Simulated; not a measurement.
Problem. Excited configurations of Es2+: one electron is placed in a higher orbital outside [Rn] 5f10. The ground configuration is [Rn] 5f11. Calculated with a radial shooting solver on a logarithmic mesh with Libxc functionals: scalar-relativistic Kohn-Sham, PBE, spin-polarised, spherical densities, point nucleus; open shells are filled with parallel spins first (spin-orbit coupling, left out, can overturn this in heavy ions). Excitation = E - E(ground); binding = E(ion) - E, where the ion is the core of charge +3; n* = 3/sqrt(2 binding) in atomic units, and the quantum defect is n - n*.

| outer orbital | excitation (eV) | binding (eV) | n* | quantum defect | eigenvalue (eV) | <r> (bohr) |
|---|---|---|---|---|---|---|
| 6d | 5.862 | 19.350 | 2.516 | 3.484 | -15.089 | 2.510 |
| 6f | 17.194 | 8.017 | 3.908 | 2.092 | -6.445 | 5.757 |
| 7p | 10.248 | 14.964 | 2.861 | 4.139 | -12.595 | 4.037 |
| 7d | 15.712 | 9.499 | 3.590 | 3.410 | -8.012 | 5.822 |
| 7f | 19.844 | 5.367 | 4.776 | 2.224 | -4.472 | 9.850 |

Estimate the row for 7s.

Solution. excitation (eV) 4.078; binding (eV) 21.133; n* 2.407; quantum defect 4.593; eigenvalue (eV) -17.847; <r> (bohr) 3.118. The Delta-SCF ionisation energy is 25.211 eV (NIST Atomic Spectra Database: 22.7 eV, semi-empirical). Self-interaction in the functional shifts the binding energies and quantum defects, so they are the method's values and not measured ones. Open shells are spherical and high-spin; term and fine-structure splittings are not resolved. Spin-orbit splitting is averaged out at the scalar-relativistic level.

Run times: 8 timed runs behind this took 0.4 to 0.49 s of wall time each (median 0.44 s), on one thread (processor not recorded).
